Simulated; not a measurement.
Exchange energies: the exact (Fock) value of the Kohn-Sham orbitals and density-functional approximations, as 100 (|E| - |E exact|)/|E exact|, negative where the magnitude is too small. Species: Nb40+ 1s1; Ra [Rn] 7s2; Be2+ [He]; Bh [Rn] 5f14 6d5 7s2. Calculated with a radial shooting solver on a logarithmic mesh with Libxc functionals: non-relativistic Kohn-Sham, PBE, spin-polarised, spherical densities, point nucleus. Every spin shell is full or empty, so the densities are truly spherical. Functionals are evaluated on that one density, not self-consistently.

functional          Nb40+        Ra      Be2+        Bh
exact (hartree)  -12.8062  -401.304  -2.26464  -553.071
LDA                -14.22     -3.69    -14.00     -3.33
AM05               -11.02     -3.51    -10.78     -3.18
B86b                -1.14     -0.05     -0.62     -0.03
G96                 -0.40     +0.43     -0.02     +0.47
APBE                -0.55     +0.19     0.00     +0.18
revTPSS             0.00     -0.93     +0.21     -0.88
r2SCAN              0.00     -0.24     +0.26     -0.25
MS2                 0.00     -0.71     +0.35     -0.69
Tao-Mo              +0.01     -0.87     +0.35     -0.83
MVS                 +0.01     +0.02     +0.29     +0.02

Time and hardware: 4 timed runs behind this took 0.04 to 0.33 s of wall time each, on one thread (processor not recorded).
